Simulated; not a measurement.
`B[SiH2][SiH2]CF` + `NC=O` → `O=CNCF` + `B[SiH2][SiH3]`  (substitution at a C–Si bond)

Gas-phase electronic energies from the program, PBE0-D4/def2-TZVP geometries. CBS: MP2 limit from def2 TZ/QZ plus the TZ coupled-cluster correction, frozen cores. This one scheme is used for every species. Functionals use def2-TZVPP. B3LYP here is the variant with VWN-RPA as its local correlation; programs differ in this. One conformer a species, not always the lowest. Close contacts that the SMILES don't draw, and that count in the energies: F···B 1.84 Å in `B[SiH2][SiH2]CF`.

`B[SiH2][SiH2]CF`:

Z-matrix (Å, degrees):
```
Si
Si 1 2.344
B 1 2.020 2 96.3
H 1 1.489 2 109.4 3 122.6
H 1 1.490 2 109.0 3 -119.1
C 2 1.915 1 97.7 3 3.2
H 2 1.488 1 118.1 3 116.5
H 2 1.488 1 116.1 3 -111.8
H 3 1.199 1 115.8 2 -87.0
H 3 1.195 1 120.6 2 120.1
F 6 1.443 2 107.7 1 -28.8
H 6 1.091 2 112.7 1 87.1
H 6 1.090 2 116.2 1 -145.3
```

`NC=O`:

Cartesian coordinates in Å:
```
N 0.056 0.467 -0.508
C -0.057 -0.442 0.486
O -0.832 -0.367 1.407
H -0.540 1.278 -0.503
H 0.722 0.349 -1.248
H 0.651 -1.285 0.367
```

`O=CNCF`:

Z-matrix (Å, degrees):
```
C
F 1 1.384
N 1 1.414 2 111.2
H 1 1.089 2 108.1 3 119.0
H 1 1.091 2 107.0 3 -120.7
C 3 1.365 1 122.5 2 94.4
H 3 1.006 1 118.9 2 -75.0
O 6 1.203 3 125.0 1 6.0
H 6 1.105 3 112.0 1 -175.3
```

`B[SiH2][SiH3]`:

Cartesian coordinates in Å:
```
B -1.435 -1.176 0.409
Si -0.569 0.604 0.597
Si 1.383 0.377 -0.702
H -2.171 -1.408 -0.504
H -1.155 -2.074 1.146
H -0.141 0.948 1.982
H -1.346 1.742 0.031
H 1.033 0.098 -2.120
H 2.219 -0.743 -0.193
H 2.181 1.632 -0.645
```

```
             level  ΔE (kJ/mol)  difference from CCSD(T)/CBS
            PBE-D4         28.7                          7.4
         r2SCAN-D4         25.8                          4.5
           PBE0-D4         22.5                          1.2
          B3LYP-D4         19.3                         -2.0
           ωB97X-V         19.2                         -2.1
           ωB97M-V         27.8                          6.5
            B2PLYP         16.0                         -5.3
               PBE         24.4                          3.1
            r2SCAN         24.8                          3.5
              PBE0         18.8                         -2.5
             B3LYP         12.2                         -9.1
     HF/def2-TZVPP        -19.5                        -40.8
    MP2/def2-TZVPP         20.9                         -0.4
SCS-MP2/def2-TZVPP         13.0                         -8.3
   CCSD/def2-TZVPP         11.6                         -9.7
CCSD(T)/def2-TZVPP         17.2                         -4.1
     HF/def2-QZVPP        -19.7                        -41.0
    MP2/def2-QZVPP         23.2                          1.9
SCS-MP2/def2-QZVPP         15.2                         -6.1
      HF/CBS(def2)        -19.7                        -41.0
     MP2/CBS(def2)         25.0                          3.7
    CCSD/CBS(def2)         15.7                         -5.6
       CCSD(T)/CBS         21.3                            0
```

Largest T1 diagnostic among the species: 0.016.

The D4 term adds +7.1 kJ/mol with B3LYP and +3.7 kJ/mol with PBE0; it sums over pairs of atoms, weighted by their polarisabilities, and B3LYP, whose exchange is more repulsive, gets the larger term. From PBE to PBE0 (25 % exact exchange), in def2-TZVPP and without D4, ΔE moves by −5.6 kJ/mol.

CCSD(T)/CBS has its own doubt, a few kJ/mol and more with outer-core shells, so smaller differences from it don't rank the levels.

Wall times of runs on species here (6 to 13 atoms): PBE-D4/def2-TZVPP single point (4 runs), 0.35 to 3.2 s each; r2SCAN-D4/def2-TZVPP single point (4 runs), 0.55 to 6.5 s each; wB97X-V/def2-TZVPP single point (4 runs), 0.75 to 11 s each; wB97M-V/def2-TZVPP single point (4 runs), 0.9 to 15 s each; PBE0-D4/def2-TZVP relaxation (4 runs), 1.9 to 81 s each; PBE0-D4/def2-TZVP vibrational analysis (3 runs), 7 s to 2 min each. They ran on 2 to 4 threads of various AMD EPYC and Arm Neoverse processors. The hosts were shared, so the times are rough. The program was a development build.
